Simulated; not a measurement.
Gas-phase electronic energies from the program, PBE0-D4/def2-TZVP geometries. CCSD(T)/CBS is the MP2 limit (def2-TZVPP, def2-QZVPP) plus CCSD(T) − MP2 in def2-TZVPP, frozen cores. This one scheme is used for every species. DFT in def2-TZVPP. def2 core potentials past Kr. For In outer-core shells are correlated without core-valence functions, which leaves a few kJ/mol of doubt a bond. One conformer a species, not always the lowest.

Reaction (substitution at a C–In bond): `N=[C]([SiH3])[InH2]` + NH₃ → `N=C(N)[SiH3]` + `[InH3]`

`N=[C]([SiH3])[InH2]`:

Cartesian coordinates in Å:
```
N 0.204 1.378 -1.148
C 0.062 0.389 -0.358
Si 0.050 -1.350 -1.086
In -0.164 0.747 1.810
H 0.199 2.282 -0.663
H 0.217 -1.365 -2.561
H -1.239 -1.993 -0.704
H 1.142 -2.124 -0.431
H -0.369 -0.425 3.055
H -0.102 2.461 2.087
```

NH₃:

Cartesian coordinates in Å:
```
N 0.134 -0.029 0.246
H 0.663 -0.432 -0.517
H -0.771 -0.484 0.254
H -0.025 0.944 0.017
```

`N=C(N)[SiH3]`:

Cartesian coordinates in Å:
```
N 0.973 -1.352 0.316
C 0.067 -0.499 0.036
N -1.219 -0.759 -0.353
Si 0.649 1.306 0.088
H 0.638 -2.317 0.253
H -1.577 -1.698 -0.280
H -1.899 -0.020 -0.346
H 1.545 1.567 -1.065
H -0.532 2.213 -0.013
H 1.355 1.558 1.364
```

`[InH3]`:

```xyz
4

In    0.000    0.000    0.000
H    -1.061   -0.242    1.337
H     0.458   -1.335   -0.989
H     0.603    1.577   -0.348
```

Is it downhill or uphill in electronic energy at CCSD(T)/CBS, and by how much? (Best estimate.)

The program gave: Nearly level: ΔE = -2.4 kJ/mol.

What do these levels give: BLYP-D4, r2SCAN-D4, BHLYP-D4, CAM-B3LYP-D4, revPBE, r2SCANh, BHLYP, CAM-B3LYP, RPA@PBE/def2-TZVPP, MP2/def2-SVP, CCSD(T)/def2-SVP, SCS-MP2/def2-TZVPP? (Estimate.)

The program gave: BLYP-D4 -14.5, r2SCAN-D4 -24.5, BHLYP-D4 -21.7, CAM-B3LYP-D4 -27.4, revPBE -16.6, r2SCANh -26.0, BHLYP -27.2, CAM-B3LYP -29.5, RPA@PBE/def2-TZVPP -5.1, MP2/def2-SVP -29.7, CCSD(T)/def2-SVP -26.9, SCS-MP2/def2-TZVPP -7.7 kJ/mol.

Largest T1 diagnostic among the species: 0.015.

At CCSD(T), def2-SVP lies −24.5 kJ/mol from the extrapolated value and def2-TZVPP −4.3 kJ/mol. From PBE to PBE0 (25 % exact exchange), in def2-TZVPP and without D4, ΔE moves by −4.3 kJ/mol. In def2-TZVPP, CCSD(T) changes the Hartree–Fock value by +24.3 kJ/mol (the triples alone add +3.1 kJ/mol) and MP2 changes it by +24.6 kJ/mol.

Wall-clock times of runs on species here (4 to 10 atoms): BLYP-D4/def2-TZVPP single point (4 runs), 0.46 to 4.5 s each on 2 to 4 threads; BHLYP-D4/def2-TZVPP single point (4 runs), 0.97 to 6 s each on 2 to 4 threads; CAM-B3LYP-D4/def2-TZVPP single point (4 runs), 0.56 to 6.5 s each on 2 to 4 threads; PBE0-D4/def2-TZVP relaxation (4 runs), 2.4 to 66 s each on 2 to 4 threads; CCSD(T)/def2-QZVPP single point (2 runs), 10 to 33 s each on 2 threads; PBE0-D4/def2-TZVP vibrational analysis (4 runs), 7.5 s to 4.4 min each on 2 to 4 threads. They ran on various AMD EPYC and Arm Neoverse processors (where recorded). Some hosts were shared, so the times are rough. The program was a development build.
